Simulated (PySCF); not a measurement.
C3H6Cl (SMILES CC[CH-]Cl), charge -1, singlet, at a GFN2-xTB geometry.

Here is a job for PySCF.
```python
from pyscf import gto, scf, cc

mol = gto.M(
    atom='''
C     0.878742   -0.577462    0.011782
C     2.361287   -0.210903    0.018924
C     0.052607    0.709878    0.084698
H     0.663317   -1.194155    0.896615
H     0.684162   -1.220681   -0.873795
H     2.995668   -1.101675    0.039681
Cl   -1.731620    0.119089    0.008980
H     2.611738    0.368780   -0.870239
H     2.586503    0.400820    0.891583
H     0.140340    1.193323   -0.928931
''',
    basis='3-21g',
    charge=-1,
    spin=0,
    verbose=4,
)

mf = scf.RHF(mol)
mf.kernel()

mycc = cc.CCSD(mf)
mycc.kernel()
print('E(CCSD) = %.10f' % mycc.e_tot)
mf.analyze()
```

Task: Predict the total energy from CCSD/3-21G run with PySCF.

Result: -574.025853 Ha

Task: Give the SCF-reference HOMO-LUMO gap at the level CCSD/3-21G.

Result: 12.81 eV. The LUMO lies far above zero because 3-21G has no diffuse functions, so for this anion the gap reflects the small basis and isn't a physical excitation or charge gap.

Task: Estimate the nuclear repulsion energy that CCSD/3-21G returns for this input.

Result: 147.0528 Eh

Task: Predict the coupled-cluster correlation energy (without the perturbative part) from CCSD/3-21G.

Result: -0.3636 Eh

Task: Estimate the MP2 correlation energy that CCSD/3-21G returns for this input.

Result: -0.3213 Eh

Task: What T1 diagnostic does CCSD/3-21G give?

Result: 0.007
